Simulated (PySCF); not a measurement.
Some computed properties have been withheld. Give your best values.

C₄H₁₁NO₃Si.
Numbering: `[CH3:1][N:2]([CH3:3])[SiH2:4][O:5][CH2:6][C:7](=[O:8])[OH:9]` (hydrogens: H10, H11, H12 on C1; H13, H14, H15 on C3; H16, H17 on Si4; H18, H19 on C6; H20 on O9)

| property | level | value |
| --- | --- | --- |
| point group of the GFN2-xTB geometry | GFN2-xTB | C1 |
| rotational constants A, B, C of the GFN2-xTB geometry | GFN2-xTB | ? |
| dipole moment | PBE0/pcSseg-1 | 1.54 D |
| HOMO energy | PBE0/pcSseg-1 | ? |
| LUMO energy | PBE0/pcSseg-1 | ? |
| 13C chemical shifts (computed TMS as zero) by class | GIAO PBE0/pcSseg-1 | 177.6 (C7), 61.7 (C6), 38.2 (C1/C3) ppm |
| 1H chemical shifts (computed TMS as zero) by class | GIAO PBE0/pcSseg-1 | ? |
| isotropic shieldings of nuclei other than C and H, by class | GIAO PBE0/pcSseg-1 | ? |

The electronic properties come from PySCF, for the isolated species, density fitting. One conformer (not necessarily the lowest) at the GFN2-xTB geometry, without solvent or vibrations. NMR classes are plain means over equivalent atoms (diastereotopic ones count apart unless rotation or inversion swaps them), as if these changed places fast; in this geometry the members of some classes differ.

**Question.** Give the isotropic shieldings of nuclei other than C and H, by class.

**Answer.** 247 (N2), -99 (O8), 138 (O9), 324 (O5), 377 (Si4) ppm.

**Question.** Give the rotational constants A, B, C of the GFN2-xTB geometry.

**Answer.** 3.341, 0.667, 0.621 GHz.

**Question.** What is the HOMO energy?

**Answer.** -6.19 eV.

**Question.** Give the 1H chemical shifts (computed TMS as zero) by class.

**Answer.** 6.20 (H20), 4.95 (H16/H17), 4.59 (H18/H19), 2.62 (H10/H11/H12/H13/H14/H15) ppm.

**Question.** The LUMO energy?

**Answer.** 0.10 eV.

With B = h/(8π²I), that is 505.379 GHz u Å² over I, the principal moments of inertia are 151.3, 758.0 and 813.5 u Å² (most abundant isotopes); the inertial defect Ic − Ia − Ib is -95.8 u Å² (zero for a rigid planar frame, negative otherwise). The rotational constants make it an asymmetric top with κ = (2B − A − C)/(A − C) = -0.97, nearer the prolate limit (−1). The dipole matches unit charges of opposite sign 0.32 Å apart (1 e·Å = 4.8032 D).

For the NMR shielding job (PBE0/pcSseg-1), time: 80 s wall; peak memory 1.0 GiB. Hardware: one thread of an Arm Neoverse N1, no GPU, shared host.
